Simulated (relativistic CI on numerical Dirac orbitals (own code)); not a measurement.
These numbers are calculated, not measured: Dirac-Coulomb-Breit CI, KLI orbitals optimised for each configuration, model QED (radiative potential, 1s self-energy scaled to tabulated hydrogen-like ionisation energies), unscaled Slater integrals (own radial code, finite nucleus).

The strongest absorption lines from the ground level of an ion, among the configurations computed and to levels below about 704 eV (vacuum wavelength in nm, gf): 2.3433 (0.17), 3.3358 (1.3), 3.9178 (0.096), 4.2583 (1.4), 4.7845 (2.7), 5.3019 (11), 6.5583 (0.55), 7.2385 (0.00038).

Problem. Which ion is it?
A. Hs30+
B. Sg30+
C. Ds32+
D. Sg28+

Solution. D. Sg28+ has 78 electrons and the ground level 5s²5p⁶5d¹⁰ ¹S0; the strongest line goes to 5s²5p⁶5d⁹5f ¹P°1. The pattern of lines fixes the number of electrons, and along that sequence the line energies rise steadily with the charge (about as its square where n changes within one kind of shell, about linearly where n is kept but much faster in heavy ions where fine structure, which grows about as Z⁴, sets the gap, and irregularly where shells cross), which fixes Z. Configurations outside the model, such as inner-shell arrays, can give stronger lines. At this charge energies of transitions that change n are usually good to better than 1 %, and those within a shell (Δn = 0) to a few per cent.

LS names give the leading component of a level, which can be under half, so a name can repeat, a term be missing and a line seem to break the LS rules.

The run behind this took 1.4 s of wall time on one thread of Arm Neoverse N1. The host was shared with other jobs.
